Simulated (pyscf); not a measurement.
`[F][GeH3]` + `[F][GeH]` [singlet] -> `[F][Ge][F]` [singlet] + `[GeH4]`, a four-centre exchange (singlet surface; F–Ge, Ge–H broken, F–Ge, Ge–H formed). Structures and frequencies: ωB97X-D3(BJ)/def2-SVP in PySCF. Energies in kcal/mol from the separated reactants.

Small-basis levels: PySCF, no dispersion term, spherical d functions. 

Q: Quick BP86/6-31G*+LANL2DZ single points give ΔE‡ = -3.7 kcal/mol and ΔE = -27.1 kcal/mol. What does ωB97M-D3(BJ)/def2-TZVP give, and how far is the quick result from it?

A: ωB97M-D3(BJ)/def2-TZVP gives ΔE‡ = -0.7 kcal/mol and ΔE = -24.3 kcal/mol. BP86/6-31G*+LANL2DZ lies 3.0 kcal/mol under it in the barrier and 2.8 kcal/mol under it in the reaction energy. ωB97M-D3(BJ)/def2-TZVP has limits of its own. On the reactant side the descent ends in an adduct with a F–Ge contact, 14.2 kcal/mol under the separated species and 10.4 kcal/mol under the saddle at ωB97X-D3(BJ)/def2-TZVP. On the product side the descent ends in a complex, 4.4 kcal/mol under the separated species and 24.4 kcal/mol under the saddle at ωB97X-D3(BJ)/def2-TZVP. At ωB97M-D3(BJ) the saddle lies under the separated reactants, which points to a path from their complex (located at ωB97X-D3(BJ) alone). What is counted as formed (F–Ge) is already present as a longer contact in the reactant adduct; forming that adduct is a step of its own. At ωB97X-D3(BJ)/def2-TZVP the barrier from the zero used here is -3.8 kcal/mol. One saddle was located; it need not be the lowest between these sides. In the def2 sets elements up to Kr have no core potential.
